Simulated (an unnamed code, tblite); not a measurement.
Forces on GeH2Me(NHMe) (C2H9GeN) at its PBE-D4/def2-SVP geometry. Total charge 0; singlet.

The xTB rows come from tblite.

GFN1-xTB (tblite), largest force 1.14 eV/Å:

```xyz
13
positions Å, forces eV/Å
C     1.222   -0.360    1.884    0.027    0.040    0.015
C    -1.435    0.022   -1.665   -0.445    0.184   -1.031
Ge    0.810    0.331    0.095    0.563    0.523   -0.405
N    -0.879   -0.294   -0.359   -0.181   -0.065    0.570
H     1.771   -0.235   -0.988   -0.569    0.439    0.649
H     0.931    1.896    0.085    0.013   -0.929   -0.121
H     2.249   -0.071    2.182   -0.465   -0.213   -0.023
H     1.142   -1.464    1.891    0.057    0.453    0.104
H     0.516    0.053    2.632    0.336   -0.248   -0.268
H    -1.563   -0.144    0.390    0.251   -0.021   -0.476
H    -1.711    1.095   -1.830    0.222   -0.581    0.302
H    -0.704   -0.245   -2.458   -0.256    0.136    0.418
H    -2.347   -0.584   -1.861    0.447    0.282    0.268
```

GFN2-xTB (tblite), largest force 0.72 eV/Å:

```
C 0.116 -0.161 0.498
C -0.333 0.024 -0.636
Ge -0.049 0.078 -0.405
N 0.158 0.353 0.084
H -0.409 0.279 0.369
H 0.000 -0.499 -0.098
H -0.625 -0.229 -0.122
H 0.065 0.651 0.071
H 0.440 -0.294 -0.382
H 0.257 -0.050 -0.467
H 0.198 -0.588 0.263
H -0.275 0.150 0.585
H 0.457 0.286 0.240
```

PBE-D4/def2-TZVP (unnamed code), largest force 0.49 eV/Å:

```
C 0.046 -0.112 0.286
C -0.161 0.112 -0.445
Ge 0.094 0.056 -0.010
N -0.176 -0.060 0.227
H -0.038 0.025 0.020
H -0.022 -0.057 -0.013
H -0.281 -0.080 -0.087
H 0.026 0.305 -0.005
H 0.192 -0.111 -0.207
H 0.150 -0.002 -0.185
H 0.093 -0.281 0.091
H -0.170 0.058 0.237
H 0.247 0.147 0.090
```

Wall-clock with 13 atoms in the input: PBE-D4/def2-TZVP single point in the unnamed code, 3.8 s on 2 threads. Ran on Intel Xeon Platinum 8259CL. Time covers all that its run computed. The hosts were shared, so times are rough. The unnamed code was a development build.
